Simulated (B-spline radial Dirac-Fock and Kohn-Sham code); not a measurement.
## Cm⁺: photoemission with 1410 eV photons

System: the Cm⁺ ion, 1s2 2s2 2p6 3s2 3p6 3d10 4s2 4p6 4d10 4f14 5s2 5p6 5d10 5f7 6s2 6p6 7s2.

Model: independent-particle photoionisation in a Dirac-Hartree-Slater potential with a Latter tail, all multipoles, thresholds from Dirac-Fock ΔSCF. Program: a radial atomic solver. The asymmetry parameter β is from the dipole term alone. Kinetic energies are from the vacuum level. Open shells are spread statistically over j, without multiplet splitting.

The last column is dσ/dΩ = σ/(4π) · [1 − (β/2) P₂(cos θ)] at θ = 90° from the beam of unpolarised light.

```tsv
subshell	electrons	binding (eV)	kinetic (eV)	σ (kb)	β	dσ/dΩ (kb/sr)
4p3/2	4	1230.9	179.1	125	0.16	10.3
4d3/2	4	941.8	468.2	174	0.24	14.7
4d5/2	6	888.3	521.7	274	0.65	25.3
4f5/2	6	505.8	904.2	424	0.82	40.7
4f7/2	8	491.8	918.2	543	0.85	52.4
5s	2	407.0	1003.0	11.8	1.47	1.28
5p1/2	2	331.8	1078.2	9.88	1.16	1.01
5p3/2	4	259.5	1150.5	38.5	1.16	3.96
5d3/2	4	146.8	1263.2	40.9	0.93	4.01
5d5/2	6	135.9	1274.1	60.8	1.22	6.32
5f5/2	3	19.18	1390.8	18.9	1.04	1.90
5f7/2	4	17.79	1392.2	23.7	1.06	2.39
6s	2	72.60	1337.4	2.70	1.53	0.297
6p1/2	2	47.94	1362.1	1.99	1.30	0.210
6p3/2	4	35.44	1374.6	6.42	1.25	0.670
7s	2	11.91	1398.1	0.336	1.54	0.0371
```

Branching ratios of the spin-orbit partners (statistical value in brackets): 4d 1.57 (1.50), 4f 1.28 (1.33), 5p 3.90 (2.00), 5d 1.49 (1.50), 5f 1.25 (1.33), 6p 3.22 (2.00).

Values without a named source are computed, but for edge energies of neutral atoms, which are taken from tables.
